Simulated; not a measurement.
Reactions of Ge$_{2}$H$_{12}$Si$_{3}$, SMILES `[SiH3][SiH2][GeH2][SiH2][GeH3]`.

Gas-phase electronic energies from the program, PBE0-D4/def2-TZVP geometries. CCSD(T)/CBS adds triple-zeta CCSD(T) − MP2 to the extrapolated MP2 energy (def2 sets, frozen cores). This one scheme is used for every species. For Ge outer-core shells are correlated without core-valence functions, which leaves a few kJ/mol of doubt a bond. Scalar relativity is left out up to krypton. Each species was taken in one conformer, which may not be the lowest.

| reaction | MP2/CBS(def2) (kJ/mol) | CCSD(T)/CBS(def2) (kJ/mol) |
| --- | --- | --- |
| `[SiH3][SiH2][GeH2][SiH2][GeH3]` + `[SiH3][SiH2][SiH2][GeH2][SiH2][SiH3]` → `[SiH3][SiH2][SiH2][GeH2][SiH2][GeH3]` + `[SiH3][SiH2][GeH2][SiH2][SiH3]` | 0 | 0 |
| `[SiH3][SiH2][GeH2][SiH2][GeH3]` + `OC(=S)[O][GeH3]` → `[GeH3][SiH2][GeH2][SiH2][GeH3]` + `OC(=S)O[SiH3]` | -84 | -79 |
| `[SiH3][SiH2][GeH2][SiH2][GeH3]` + `FCCl` → `[F][GeH2][SiH2][SiH3]` + `ClC[SiH2][GeH3]` | -98 | -90 |
| `[SiH3][SiH2][GeH2][SiH2][GeH3]` + `[SiH3][SiH2][SiH2][GeH3]` → `[SiH3][SiH2][SiH2][GeH2][SiH2][GeH3]` + `[SiH3][SiH2][GeH3]` | -1 | -1 |
| `[SiH3][SiH2][GeH2][SiH2][GeH3]` + `CS[SiH2][GeH3]` → `CS[SiH2][SiH3]` + `[GeH3][SiH2][GeH2][SiH2][GeH3]` | 0 | 0 |
| `[SiH3][SiH2][GeH2][SiH2][GeH3]` + `[SiH3][GeH2][GeH2][GeH3]` → `[SiH3][SiH2][GeH2][GeH2][GeH2][SiH3]` + `[GeH3][SiH2][GeH3]` | -2 | -2 |
| `[SiH3][SiH2][GeH2][SiH2][GeH3]` + `N=C([SiH3])[SiH3]` → `[SiH3][SiH2][GeH2][SiH2][SiH3]` + `N=[C]([SiH3])[GeH3]` | 22 | 21 |
| `[SiH3][SiH2][GeH2][SiH2][GeH3]` + `C=CF` → `C=C[SiH2][GeH3]` + `[F][GeH2][SiH2][SiH3]` | -95 | -88 |
| `[SiH3][SiH2][GeH2][SiH2][GeH3]` + `[CH3][AlH][OH]` → `[CH3][AlH][O][SiH2][SiH3]` + `[GeH3][SiH2][GeH3]` | -66 | -67 |
| `[SiH3][SiH2][GeH2][SiH2][GeH3]` + `F[SiH2]N[SiH2][SiH3]` → `[SiH3][SiH2][SiH2][GeH2][SiH2][GeH3]` + `F[SiH2]N[SiH3]` | -16 | -14 |

Largest T1 diagnostic: 0.016, for `OC(=S)O[SiH3]`.

Wall times of runs on species here (5 to 20 atoms): PBE0-D4/def2-TZVP relaxation (24 runs), 8 s to 2.7 min each on 2 to 8 threads, plus one NVIDIA H100 GPU for 8 of the runs; PBE0-D4/def2-TZVP vibrational analysis (10 runs), 9.5 s to 3.5 min each on 2 to 8 threads, plus one NVIDIA H100 GPU for 2 of the runs. They ran on various AMD EPYC, Arm Neoverse and Intel Xeon processors (where recorded). Some hosts and some GPUs were shared, and the program was a development build.
